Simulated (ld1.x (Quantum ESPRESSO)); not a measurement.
## boron ultrasoft: all-electron and pseudo phase curves

| Quantity | Value |
| --- | --- |
| Element | B (Z = 5) |
| Generator | ld1.x (Quantum ESPRESSO) 7.5 |
| Type | ultrasoft |
| Functional | PBE |
| Relativity | scalar-relativistic |
| Frozen core | [He] |
| Valence charge | 3 |
| Reference configuration | 2s2 2p1 |
| Partial waves | 2s (bound): rcut 1.35, rcutus 1.85 bohr; 2s channel at 0.4 Ry: rcut 1.35, rcutus 1.85 bohr; 2p (bound): rcut 1.65, rcutus 2.10 bohr; 2p channel at 3.7 Ry: rcut 1.65, rcutus 2.10 bohr |
| Local potential | all-electron potential smoothed inside 2.10 bohr (lloc = -1) |
| Core correction | none |
| Augmentation charge | built from norm-conserving waves at rcut, not smoothed further |

The phase is arctan(r·u′/u) with u = r·R(r), unwrapped; energies in Ry, scanned from -3 to 5 Ry. A pole is an energy at which the radial function vanishes at the test radius. The pseudo phase is shifted by a multiple of π to meet the all-electron one at the reference energy, and phase errors are pseudo minus all-electron; the curves can meet again beyond the range given. Levels narrower than the energy grid can be missing from the lists of poles.

```json
{"channel": "s", "radius (bohr)": "2.30", "reference energy (Ry)": "-0.69", "poles, all-electron": "0.34", "poles, pseudo": "0.34", "unbroken range about the reference energy with phases within 0.05 rad": "the whole range", "phase error 1 Ry above the reference energy (rad)": "-0.000"}
{"channel": "p", "radius (bohr)": "2.30", "reference energy (Ry)": "-0.27", "poles, all-electron": "0.69", "poles, pseudo": "1.05", "unbroken range about the reference energy with phases within 0.05 rad": "-0.7 to 0.3", "phase error 1 Ry above the reference energy (rad)": "+0.075"}
```

A Bessel basis up to 400 Ry misses an occupied level by 0.26 Ry, so cutoffs and ghosts were not judged.

Phases in the p channel:

| E (Ry) | all-electron | pseudo |
| --- | --- | --- |
| -3.00 | 1.298 | 1.323 |
| -2.52 | 1.266 | 1.295 |
| -2.04 | 1.219 | 1.254 |
| -1.56 | 1.142 | 1.183 |
| -1.08 | 0.981 | 1.030 |
| -0.60 | 0.464 | 0.507 |
| -0.12 | -0.919 | -0.910 |
| 0.36 | -1.437 | -1.386 |
| 0.84 | -1.615 | -1.533 |
| 1.32 | -1.727 | -1.607 |
| 1.80 | -1.836 | -1.656 |
| 2.28 | -1.988 | -1.695 |
| 2.76 | -2.291 | -1.733 |
| 3.24 | -3.068 | -1.777 |
| 3.72 | -3.964 | -1.838 |
| 4.20 | -4.323 | -1.958 |
| 4.68 | -4.479 | -2.422 |

The run behind this needed 1.8 s of wall time on one thread (processor not recorded).
